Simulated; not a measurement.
These are the eigenvalues of the occupied orbitals of an atom or ion with whole-number occupations (eV). Calculated with a radial shooting solver on a logarithmic mesh with Libxc functionals: Dirac Kohn-Sham, exchange-only LDA, spin-unpolarised, spherical densities, point nucleus.

| orbital | eigenvalue |
|---|---|
| 1s1/2 | -143653.4 |
| 2s1/2 | -28667.16 |
| 2p1/2 | -27747.06 |
| 2p3/2 | -21893.26 |
| 3s1/2 | -8268.402 |
| 3p1/2 | -7853.531 |
| 3p3/2 | -6470.116 |
| 3d3/2 | -5841.673 |
| 3d5/2 | -5575.545 |
| 4s1/2 | -3007.382 |
| 4p1/2 | -2816.268 |
| 4p3/2 | -2431.377 |
| 4d3/2 | -2136.372 |
| 4d5/2 | -2066.965 |
| 4f5/2 | -1679.989 |
| 4f7/2 | -1660.120 |
| 5s1/2 | -1455.658 |
| 5p1/2 | -1371.156 |

Which element is it, and in what charge state? The configuration may be excited. Open shells, if any, fill j = l - 1/2 first.

Answer. Z = 100, fermium, charge +36: Fm36+ in [Kr] 4d10 4f14 5s2 5p2. The list shows which subshells hold electrons but not how many an open one holds; the 1s level, -5279.2 hartree, gives Z - s = 102.8 by -(Z - s)^2/2, which with screening and relativity narrows Z to a few neighbours, and the depths of the outer levels then fix element, charge and occupations together.

Cost: the calculation behind this took 0.13 s (wall time) on one thread (processor not recorded).
